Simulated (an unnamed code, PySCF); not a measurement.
Stretching the B1–H2 bond in CH7BO (SMILES BC.O) (multiplicity 1 held, fragments rigid). Energies count from the point at 1.203 Å.
Geometry at that point (charge 0, multiplicity 1):
```json
[
 {"atom": "B", "x (Å)": "0.6723", "y (Å)": "-0.2446", "z (Å)": "-0.2317"},
 {"atom": "H", "x (Å)": "1.3179", "y (Å)": "-0.9794", "z (Å)": "0.4684"},
 {"atom": "H", "x (Å)": "1.3260", "y (Å)": "0.5245", "z (Å)": "-0.8949"},
 {"atom": "C", "x (Å)": "-0.6425", "y (Å)": "-0.8307", "z (Å)": "-0.9008"},
 {"atom": "H", "x (Å)": "-1.2709", "y (Å)": "-0.0731", "z (Å)": "-1.3842"},
 {"atom": "H", "x (Å)": "-1.2691", "y (Å)": "-1.3956", "z (Å)": "-0.2049"},
 {"atom": "H", "x (Å)": "-0.3490", "y (Å)": "-1.5258", "z (Å)": "-1.6952"},
 {"atom": "O", "x (Å)": "0.0480", "y (Å)": "0.8538", "z (Å)": "1.0272"},
 {"atom": "H", "x (Å)": "-0.4528", "y (Å)": "1.5601", "z (Å)": "0.5970"},
 {"atom": "H", "x (Å)": "0.8072", "y (Å)": "1.2659", "z (Å)": "1.4600"}
]
```

R- and RO- levels are restricted; in cc, def2 and unpolarised 6-31G sets they are followed outwards from rest. U- levels take the lowest unrestricted solution at each point, which mixes spins at long bonds. Levels need not reach the same state.

Rows in 6-31G* carry no dispersion term and start afresh at each structure (6-31G* with six Cartesian d functions).

Run with the unnamed code (Gaussian basis) for Hartree–Fock, density functionals and correlated methods; PySCF for 6-31G* rows. Values without a source in brackets are computed.

Energies in kcal/mol.

```csv
R (Å),R-HF/6-31G*,R-B3LYP/6-31G*,U-B3LYP/cc-pVTZ,R-wB97X-V/cc-pVTZ
0.962,24.4,24.2,22.4,23.7
1.083,4.8,5.0,4.4,4.9
1.203,0.0,0.0,0.0,0.0
1.323,3.3,2.9,3.0,2.8
1.443,11.0,9.8,10.0,9.7
1.624,26.2,23.7,23.5,23.5
1.804,42.5,38.5,38.0,38.6
2.105,68.7,61.5,60.3,62.6
2.406,92.0,81.1,79.0,83.4
2.767,115.9,99.9,93.3,103.9
3.248,142.0,118.3,102.3,125.0
3.849,167.0,133.7,106.8,144.3
```

Doubts at one or more of the structures used: a restricted determinant that unrestricted orbitals would lower (R-HF/6-31G*, R-B3LYP/6-31G*, R-wB97X-V/cc-pVTZ); a spin-contaminated determinant (U-B3LYP/cc-pVTZ).

The unnamed code is a quantum-chemistry and plane-wave program.
